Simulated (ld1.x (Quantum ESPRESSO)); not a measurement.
## Scattering properties, PAW potential for uranium (U)

```
Element                 : uranium
Generator               : ld1.x (Quantum ESPRESSO) 7.5
Type                    : PAW
Functional              : PBEsol
Relativity              : scalar-relativistic
Frozen core             : [Xe] 4f14 5d10 6s2
Valence charge          : 12
Reference configuration : 5f3 6p6 6d1 7s0 7p0 (charge +2)
Partial waves           : 7s (bound, empty): rcut 1.35, rcutus 1.70 bohr; 7s channel at -0.75 Ry: rcut 1.35, rcutus 1.70 bohr; 6p (bound): rcut 2.90, rcutus 3.20 bohr; 7p (bound, empty): rcut 2.90, rcutus 3.20 bohr; 6d (bound): rcut 3.75, rcutus 4.40 bohr; 6d channel at -0.5 Ry: rcut 3.75, rcutus 4.40 bohr; 5f (bound): rcut 0.95, rcutus 1.15 bohr; 5f channel at -0.45 Ry: rcut 0.95, rcutus 1.15 bohr
Local potential         : all-electron potential smoothed inside 4.25 bohr (lloc = -1)
Core correction         : Bessel-smoothed model core, default radius (core density twice the valence density)
Augmentation charge     : BESSEL, radius 0.85 bohr
```

The phase is arctan(r·u′/u) with u = r·R(r), unwrapped; energies in Ry, scanned from -5 to 5 Ry. A pole is an energy at which the radial function vanishes at the test radius. The pseudo phase is shifted by a multiple of π to meet the all-electron one at the reference energy, and phase errors are pseudo minus all-electron; the curves can meet again beyond the range given. Levels narrower than the energy grid can be missing from the lists of poles. Where the grid stepped over a known ghost or core level, its pole and its step of π were put in at the level’s energy. n/a: not evaluated, since a narrow level or a reset projector energy made the automatic matching unsafe.

```tsv
channel	radius (bohr)	reference energy (Ry)	poles, all-electron	poles, pseudo	unbroken range about the reference energy with phases within 0.05 rad	phase error 1 Ry above the reference energy (rad)
s	4.76	-1.09	-4.49, -0.82, 1.79	-0.82, 0.81, 1.97	-4.5 to 0.2	-0.002
p	4.76	-0.73	-0.12, 2.75	-0.11, 3.39	n/a	n/a
d	4.76	-1.04	-0.95, 1.05, 4.24	-0.95, 1.24	below 1.5	+0.033
f	4.76	-1.20	-1.19, 0.54, 2.93	-1.19, 0.57, 3.82	below 1.1	+0.005
```

The 7s radius (1.70 bohr) lies inside the outermost node of the all-electron wave (1.73 bohr), which a nodeless pseudo-wave cannot match soundly.

Phases in the s channel:

| E (Ry) | all-electron | pseudo |
| --- | --- | --- |
| -5.00 | 4.606 | 1.465 |
| -4.48 | 1.463 | 1.457 |
| -3.96 | 1.447 | 1.447 |
| -3.44 | 1.434 | 1.434 |
| -2.92 | 1.415 | 1.415 |
| -2.40 | 1.384 | 1.384 |
| -1.88 | 1.318 | 1.318 |
| -1.36 | 0.934 | 0.934 |
| -0.84 | -1.561 | -1.561 |
| -0.32 | -1.779 | -1.780 |
| 0.20 | -2.359 | -2.392 |
| 0.72 | -4.390 | -4.526 |
| 1.24 | -4.627 | -7.728 |
| 1.76 | -4.709 | -7.829 |
| 2.28 | -4.769 | -7.886 |
| 2.80 | -4.851 | -7.942 |
| 3.32 | -5.135 | -8.038 |
| 3.84 | -7.410 | -8.489 |
| 4.36 | -7.723 | -10.610 |
| 4.88 | -7.797 | -10.856 |

The calculation behind this took 6.1 s of wall time on one thread (processor not recorded).
